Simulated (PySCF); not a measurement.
PySCF input:

```python
from pyscf import gto, scf, dft

mol = gto.M(
    atom='''
    Ge   -0.00000000   -0.00000000   -0.04826073
    H     0.00000000    0.00000000    1.54434333
    ''',
    basis='def2-tzvpd',
    charge=1,
    spin=0,
    verbose=4,
)

mf = dft.RKS(mol, xc='m062x').density_fit(auxbasis='def2-universal-jkfit')
mf.grids.level = 4
mf.conv_tol = 1e-9
mf.max_cycle = 100
mf.max_memory = 1500
mf.kernel()
if not mf.converged:
    mf = mf.newton()
    mf.kernel(mf.make_rdm1())
mf.analyze()
```

Which total energy does the run end on?

-2077.24755 Eh (M06-2X/def2-TZVPD).
